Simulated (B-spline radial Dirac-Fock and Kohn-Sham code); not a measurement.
**Mc 5p1/2: cross section and angular parameters**

System: atomic moscovium in the configuration [Rn] 5f14 6d10 7s2 7p3 (predicted ground configuration); threshold 795.6 eV (orbital energy of the model). Level of theory: Dirac-Hartree-Slater photoionisation with a Latter tail; cross sections with all multipoles, angular parameters from the dipole term and its interference with E2; a radial atomic solver.

Input file task.json (cfg lists n, l and occupation; rrms is the nuclear radius in fm):

```json
{"items": [{
  "Z": 115,
  "q": 0,
  "cfg": [[1, 0, 2], [2, 0, 2], [2, 1, 6], [3, 0, 2], [3, 1, 6], [3, 2, 10], [4, 0, 2], [4, 1, 6], [4, 2, 10], [4, 3, 14], [5, 0, 2], [5, 1, 6], [5, 2, 10], [5, 3, 14], [6, 0, 2], [6, 1, 6], [6, 2, 10], [7, 0, 2], [7, 1, 3]],
  "A": 290,
  "rrms": 6.1036,
  "do": "xps",
  "hv": [50.3, 59.6, 63.4, 77.7, 87.3, 89.0, 98.4, 128.0, 150, 200, 279.0, 380.0, 483.0, 600, 626.0, 631.0, 1253.6, 1350.0, 1420.0, 1700.0, 2000, 3020.0, 3240.0, 5414.7, 5990.0, 6000, 6630.0, 15000]
}]}
```

Run with: `python xray2_run.py task.json out`

For linearly polarised light dσ/dΩ = σ/(4π) [1 + β P₂(cos θ) + (δ + γ cos²θ) sin θ cos φ], with θ from the polarisation vector and φ the angle between the beam and the projection of the electron momentum on the plane normal to the polarisation.

| hν (eV) | σ (kb) | β | γ | δ |
| --- | --- | --- | --- | --- |
| 1253.6 | 12.3 | 0.396 | 0.065 | 0.063 |
| 1350 | 10.1 | 0.223 | 0.090 | 0.062 |
| 1420 | ? | ? | ? | ? |
| 1700 | 6.05 | -0.005 | 0.528 | 0.027 |
| 2000 | 4.69 | 0.123 | 0.978 | -0.014 |
| 3020 | 3.00 | 0.829 | 1.501 | -0.081 |
| 3240 | 2.84 | 0.943 | 1.476 | -0.083 |
| 5414.7 | 1.77 | 1.484 | 0.850 | -0.070 |
| 5990 | 1.58 | 1.541 | 0.699 | -0.066 |
| 6000 | 1.57 | 1.542 | 0.697 | -0.065 |
| 6630 | 1.40 | 1.587 | 0.556 | -0.060 |
| 15000 | 0.454 | 1.701 | 0.077 | -0.032 |

Task: Give the values at 1420 eV.

Result: σ = 8.86 kb, β = 0.130, γ = 0.144, δ = 0.058.

Values without a named source are computed, but for edge energies of neutral atoms, which are taken from tables.
